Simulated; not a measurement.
`C=N[SiH2][GeH3]` → `[GeH3][SiH]1CN1`  (isomerisation)

Isolated molecules relaxed with PBE0-D4/def2-TZVP; ΔE leaves out vibrations. CCSD(T)/CBS adds triple-zeta CCSD(T) − MP2 to the extrapolated MP2 energy (def2 sets, frozen cores). For Ge outer-core shells are correlated without core-valence functions, which leaves a few kJ/mol of doubt a bond. Scalar relativity is left out up to krypton. One conformer a species, not always the lowest.

`C=N[SiH2][GeH3]`:

Z-matrix (Å, degrees):
```
Si
N 1 1.745
Ge 1 2.379 2 107.7
H 1 1.497 2 112.2 3 121.4
H 1 1.485 2 107.7 3 -118.8
C 2 1.258 1 124.2 3 -115.0
H 3 1.538 1 110.2 2 61.1
H 3 1.536 1 111.1 2 -59.3
H 3 1.539 1 110.3 2 -179.6
H 6 1.102 2 124.2 1 -1.4
H 6 1.096 2 120.2 1 178.7
```

`[GeH3][SiH]1CN1`:

Z-matrix (Å, degrees):
```
Ge
Si 1 2.365
H 1 1.538 2 110.3
H 1 1.535 2 109.3 3 -119.9
H 1 1.538 2 110.9 3 119.9
C 2 1.838 1 124.5 3 104.2
N 2 1.737 1 115.8 3 160.8
H 2 1.487 1 116.2 3 -52.8
H 6 1.089 2 117.0 1 -155.8
H 6 1.087 2 123.3 1 -6.0
H 7 1.010 2 123.2 1 138.0
```

```
             level  ΔE (kcal/mol)
     HF/def2-TZVPP           20.5
     HF/def2-QZVPP           20.5
SCS-MP2/def2-QZVPP           12.2
    CCSD/CBS(def2)           11.7
```

Problem. What does CCSD(T)/CBS give? (An estimate is asked.)

Solution. Computed: +11.1 kcal/mol. The listed levels differ from it by 9.4, 9.4, 1.1, 0.6 kcal/mol.

Largest T1 diagnostic among the species: 0.013.

In def2-TZVPP, CCSD(T) changes the Hartree–Fock value by −8.3 kcal/mol (the triples alone add −0.6 kcal/mol) and MP2 changes it by −10.6 kcal/mol.

CCSD(T)/CBS has its own doubt, a few kJ/mol and more with outer-core shells, so smaller differences from it don't rank the levels.

Wall-clock times of runs on species here (11 atoms): PBE0-D4/def2-TZVPP single point (2 runs), 3.4 to 3.6 s each; MP2/def2-QZVPP single point (2 runs), 25 s each; PBE0-D4/def2-TZVP relaxation (2 runs), 33 to 56 s each; CCSD(T)/def2-TZVPP single point (2 runs), 2.9 to 3 min each. They ran on 4 threads of Arm Neoverse V1. The hosts were shared with other jobs. The program was a development build.
